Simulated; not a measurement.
C8H18S, SMILES `CC(C)CSCC(C)C` at its PBE0-D4/def2-TZVP geometry, where that method's forces vanish. Total charge 0; spin multiplicity 1.

```csv
atom,x (Å),y (Å),z (Å)
C1,-1.0200,-2.3016,-1.7121
C2,-0.7004,-0.8288,-1.4965
C3,-0.7493,-0.0592,-2.8059
C4,-1.6642,-0.2404,-0.4696
S5,-1.3230,1.4566,0.0565
C6,-0.4053,1.1821,1.5867
C7,0.9789,0.5518,1.4721
C8,1.9188,1.3817,0.6152
C9,1.5505,0.3389,2.8678
H10,-0.9433,-2.8700,-0.7811
H11,-0.3366,-2.7501,-2.4373
H12,-2.0377,-2.4258,-2.0960
H13,0.3154,-0.7510,-1.0930
H14,-0.5274,0.9985,-2.6487
H15,-1.7437,-0.1328,-3.2590
H16,-0.0268,-0.4569,-3.5225
H17,-2.6757,-0.2310,-0.8889
H18,-1.7023,-0.8622,0.4300
H19,-1.0346,0.5900,2.2587
H20,-0.3197,2.1798,2.0311
H21,0.8614,-0.4339,1.0058
H22,2.8899,0.8914,0.5128
H23,2.0873,2.3633,1.0702
H24,1.5062,1.5448,-0.3820
H25,0.8930,-0.2833,3.4809
H26,1.6810,1.2959,3.3830
H27,2.5276,-0.1480,2.8216
```

Task: For each bond, give half the difference of the two atoms' forces along it (eV/Å; positive pushes the atoms apart) under PBE-D4, r2SCAN-D4, B3LYP-D4, ωB97M-V in def2-TZVPP. (Estimate.)

Result: the program gave:
```json
{"bond": "C1–C2", "length (Å)": "1.522", "PBE-D4": "0.01", "r2SCAN-D4": "0.09", "B3LYP-D4": "0.15", "ωB97M-V": "0.13"}
{"bond": "C1–H11", "length (Å)": "1.093", "PBE-D4": "0.10", "r2SCAN-D4": "-0.04", "B3LYP-D4": "-0.08", "ωB97M-V": "-0.08"}
{"bond": "C2–C4", "length (Å)": "1.526", "PBE-D4": "0.01", "r2SCAN-D4": "0.07", "B3LYP-D4": "0.10", "ωB97M-V": "0.09"}
{"bond": "C2–H13", "length (Å)": "1.096", "PBE-D4": "0.12", "r2SCAN-D4": "-0.05", "B3LYP-D4": "-0.15", "ωB97M-V": "-0.13"}
{"bond": "C3–H14", "length (Å)": "1.092", "PBE-D4": "0.10", "r2SCAN-D4": "-0.04", "B3LYP-D4": "-0.09", "ωB97M-V": "-0.08"}
{"bond": "C3–H16", "length (Å)": "1.093", "PBE-D4": "0.09", "r2SCAN-D4": "-0.04", "B3LYP-D4": "-0.07", "ωB97M-V": "-0.07"}
{"bond": "S5–C6", "length (Å)": "1.805", "PBE-D4": "0.14", "r2SCAN-D4": "0.13", "B3LYP-D4": "0.21", "ωB97M-V": "0.08"}
{"bond": "C6–H20", "length (Å)": "1.096", "PBE-D4": "0.12", "r2SCAN-D4": "-0.05", "B3LYP-D4": "-0.13", "ωB97M-V": "-0.09"}
{"bond": "C7–C8", "length (Å)": "1.519", "PBE-D4": "0.00", "r2SCAN-D4": "0.08", "B3LYP-D4": "0.17", "ωB97M-V": "0.14"}
{"bond": "C7–C9", "length (Å)": "1.523", "PBE-D4": "0.01", "r2SCAN-D4": "0.10", "B3LYP-D4": "0.15", "ωB97M-V": "0.13"}
{"bond": "C7–H21", "length (Å)": "1.097", "PBE-D4": "0.12", "r2SCAN-D4": "-0.05", "B3LYP-D4": "-0.15", "ωB97M-V": "-0.13"}
{"bond": "C8–H22", "length (Å)": "1.093", "PBE-D4": "0.09", "r2SCAN-D4": "-0.04", "B3LYP-D4": "-0.07", "ωB97M-V": "-0.07"}
{"bond": "C8–H24", "length (Å)": "1.092", "PBE-D4": "0.11", "r2SCAN-D4": "-0.03", "B3LYP-D4": "-0.10", "ωB97M-V": "-0.07"}
{"bond": "C9–H26", "length (Å)": "1.095", "PBE-D4": "0.11", "r2SCAN-D4": "-0.03", "B3LYP-D4": "-0.06", "ωB97M-V": "-0.06"}
```

B3LYP here is the variant with VWN-RPA as its local correlation; programs differ in this.

Wall times of runs on this molecule (27 atoms): B3LYP-D4/def2-TZVPP single point, 12 s; r2SCAN-D4/def2-TZVPP single point, 14 s; PBE-D4/def2-TZVPP single point, 15 s; PBE0-D4/def2-TZVPP single point, 21 s; wB97M-V/def2-TZVPP single point, 26 s; PBE0-D4/def2-TZVP relaxation, 32 s. They ran on one NVIDIA H100 GPU, with 5 threads of AMD EPYC 7R13. The hosts and some GPUs were shared, and the program was a development build.
